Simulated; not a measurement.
Results of a calculation; reference values are marked as such.
Species: the actinium ion Ac39+. Configuration: [Kr] 4d10 4f4. Level of theory: scalar-relativistic Kohn-Sham, LB94 model potential, spin-polarised, spherical densities, finite nucleus; open shells are filled with parallel spins first (spin-orbit coupling, left out, can overturn this in heavy ions); Fermi nuclear charge, rms radius 5.6697 fm (a radial shooting solver on a logarithmic mesh with Libxc functionals).

Radial electron density D(r) = 4 pi r^2 rho(r):

| r (bohr) | D(r) (e/bohr) | spin D(r) |
|---|---|---|
| 0.0009127 | 16.42 | -0.0000353 |
| 0.001029 | 19.31 | -0.0000413 |
| 0.00116 | 22.65 | -0.0000482 |
| 0.001308 | 26.49 | -0.0000560 |
| 0.001487 | 31.17 | -0.0000654 |
| 0.001676 | 36.16 | -0.0000753 |
| 0.00189 | 41.76 | -0.0000862 |
| 0.002131 | 47.99 | -0.0000981 |
| 0.002403 | 54.84 | -0.000111 |
| 0.002709 | 62.27 | -0.000124 |
| 0.003055 | 70.20 | -0.000137 |
| 0.003444 | 78.53 | -0.000151 |
| 0.003883 | 87.06 | -0.000163 |
| 0.004378 | 95.56 | -0.000174 |
| 0.004936 | 103.7 | -0.000183 |
| 0.005566 | 111.3 | -0.000190 |
| 0.006275 | 117.7 | -0.000192 |
| 0.007075 | 122.8 | -0.000192 |
| 0.007978 | 126.1 | -0.000187 |
| 0.008995 | 127.4 | -0.000181 |
| 0.01022 | 126.6 | -0.000174 |
| 0.01153 | 124.0 | -0.000172 |
| 0.013 | 120.2 | -0.000178 |
| 0.01465 | 116.2 | -0.000199 |
| 0.01652 | 113.2 | -0.000236 |
| 0.01863 | 112.3 | -0.000287 |
| 0.021 | 114.7 | -0.000333 |
| 0.02368 | 121.1 | -0.000323 |
| 0.0267 | 131.4 | -0.000146 |
| 0.0301 | 144.2 | 0.000434 |
| 0.03394 | 157.4 | 0.00189 |
| 0.03827 | 168.0 | 0.00516 |
| 0.04315 | 173.2 | 0.0121 |
| 0.04865 | 171.4 | 0.0261 |
| 0.05485 | 163.2 | 0.0536 |
| 0.06185 | 151.7 | 0.106 |
| 0.07029 | 140.9 | 0.213 |
| 0.07925 | 137.2 | 0.394 |
| 0.08936 | 141.4 | 0.706 |
| 0.1007 | 151.2 | 1.22 |
| 0.1136 | 160.1 | 2.01 |
| 0.1281 | 160.4 | 3.17 |
| 0.1444 | 148.1 | 4.76 |
| 0.1628 | 125.2 | 6.76 |
| 0.1836 | 100.3 | 9.04 |
| 0.207 | 83.07 | 11.3 |
| 0.2334 | 78.46 | 13.1 |
| 0.2631 | 83.35 | 14.1 |
| 0.2967 | 88.78 | 13.9 |
| 0.3345 | 86.20 | 12.5 |
| 0.3771 | 72.85 | 10.1 |
| 0.4252 | 52.50 | 7.24 |
| 0.4833 | 30.62 | 4.41 |
| 0.5449 | 15.25 | 2.37 |
| 0.6144 | 6.216 | 1.08 |
| 0.6927 | 2.036 | 0.407 |
| 0.781 | 0.5253 | 0.123 |
| 0.8806 | 0.1042 | 0.0292 |
| 0.9929 | 0.01547 | 0.00523 |
| 1.119 | 0.001669 | 0.000683 |

D(r) has 4 maxima, at r = 0.00914, 0.0446, 0.121, 0.306 bohr, and minima at 0.0182, 0.0786, 0.230 bohr, inside which lie 1.85, 10.93, 29.74 electrons.

The run behind this took 0.22 s of wall time on one thread (processor not recorded).
